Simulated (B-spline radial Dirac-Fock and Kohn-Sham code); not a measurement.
**Relativistic shifts of the levels of Cf³⁰⁺**

System: the Cf³⁰⁺ ion, configuration [Xe] 4f14.

Both columns are ΔSCF binding energies of the configuration average from a radial finite-basis atomic code: non-relativistic Hartree-Fock with a point nucleus, and Dirac-Fock with a finite nucleus and the Coulomb interaction alone, averaged over the two j levels with weights 2j+1.

| shell | Hartree-Fock (eV) | Dirac-Fock (eV) | shift (eV) | shift (%) |
| --- | --- | --- | --- | --- |
| 1s | 116069.8 | 136751.8 | +20681.98 | +17.82 |
| 2s | 21259.7 | 27045.3 | +5785.59 | +27.21 |
| 2p | 20614.1 | 22625.7 | +2011.54 | +9.76 |
| 3s | 6162.0 | 7674.6 | +1512.58 | +24.55 |
| 3p | 5843.8 | 6431.0 | +587.26 | +10.05 |
| 3d | 5255.7 | 5230.4 | -25.35 | -0.48 |
| 4s | 2243.5 | 2676.2 | +432.73 | +19.29 |
| 4p | 2091.3 | 2256.1 | +164.87 | +7.88 |
| 4d | 1808.1 | 1801.5 | -6.56 | -0.36 |
| 4f | 1417.4 | 1371.9 | -45.46 | -3.21 |
| 5s | 1061.6 | 1198.1 | +136.55 | +12.86 |
| 5p | 987.9 | 1039.3 | +51.40 | +5.20 |

Relativity binds 1s, 2s, 2p, 3s, 3p, 4s, 4p, 5s, 5p more strongly, among those listed most of all 2s in relative terms, and 3d, 4d, 4f more weakly, because the contracted s and p shells screen the nucleus better.

Values without a named source are computed, but for edge energies of neutral atoms, which are taken from tables.
